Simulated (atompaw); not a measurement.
How hard is this Pu PAW (atompaw) potential?

plutonium (Pu), PAW, made with atompaw 4.2.0.5 (PBEsol, scalar-relativistic). Core [Xe] 4f14 5d10, reference 5f5 6s2 6p6 6d0 7s0 7p0 (charge +3). Waves: 6s (bound): rc 1.70 bohr; 7s (bound, empty): rc 3.00 bohr; 6p (bound): rc 2.05 bohr; 7p (bound, empty): rc 3.00 bohr; 6d (bound, empty): rc 3.00 bohr; 6d channel at -0.25 Ry: rc 3.00 bohr; 5f (bound): rc 3.00 bohr; 5f channel at 0.45 Ry: rc 1.30 bohr. Local part: ultrasoft scheme with l = 4 at 1 Ry, radius 2.35 bohr. Core correction: smooth core density matched at 2.90 bohr. Augmentation charge: sinc compensation charge, radius 2.55 bohr; PAW radius 3.00 bohr; waves and projectors: custom rrkj vanderbiltortho.

The pseudo-atom Hamiltonian at the reference potential is diagonalised in spherical Bessel functions j_l(qr) that vanish at 20 bohr, with q² up to the cutoff. All-electron valence levels (Ry): 6s -5.5462, 7s -1.6489, 6p -3.5108, 7p -1.1861, 6d -1.6702, 5f -2.0856.

Problem. How do the lowest levels (Ry) of each channel move with the cutoff, and are there ghosts?

Solution.

```csv
cutoff (Ry),s #1,s #2,s #3,p #1,p #2,d #1,f #1,f #2,Σ f·Δε (mRy)
8,-5.5112,-1.6487,-0.7721,-3.3179,-1.1858,-1.6635,-2.0147,-0.5837,1581.8
10,-5.5357,-1.6488,-0.7727,-3.4493,-1.1859,-1.6689,-2.0634,-0.5912,500.9
12,-5.5425,-1.6489,-0.7739,-3.4911,-1.1861,-1.6700,-2.0807,-0.5956,150.0
15,-5.5445,-1.6489,-0.7754,-3.5077,-1.1861,-1.6700,-2.0853,-0.5998,23.7
18,-5.5455,-1.6489,-0.7773,-3.5100,-1.1861,-1.6702,-2.0854,-0.6022,7.3
21,-5.5458,-1.6489,-0.7780,-3.5106,-1.1861,-1.6702,-2.0855,-0.6050,2.9
25,-5.5460,-1.6489,-0.7784,-3.5106,-1.1861,-1.6702,-2.0856,-0.6109,1.7
30,-5.5460,-1.6489,-0.7786,-3.5107,-1.1861,-1.6702,-2.0856,-0.6188,1.3
35,-5.5460,-1.6489,-0.7787,-3.5108,-1.1861,-1.6702,-2.0856,-0.6277,0.7
40,-5.5461,-1.6489,-0.7787,-3.5108,-1.1861,-1.6702,-2.0856,-0.6334,0.5
45,-5.5461,-1.6489,-0.7788,-3.5108,-1.1861,-1.6702,-2.0856,-0.6409,0.3
400,-5.5462,-1.6489,-0.7788,-3.5108,-1.1861,-1.6702,-2.0856,-0.6517,0.0
```

Result: no extra level below or beside the all-electron valence levels (s, p, d, f tested); 10 mRy is reached at 18 Ry and 1 mRy at 35 Ry.

Time and hardware: the atompaw run behind this took 14 s of wall time on one thread (processor not recorded).
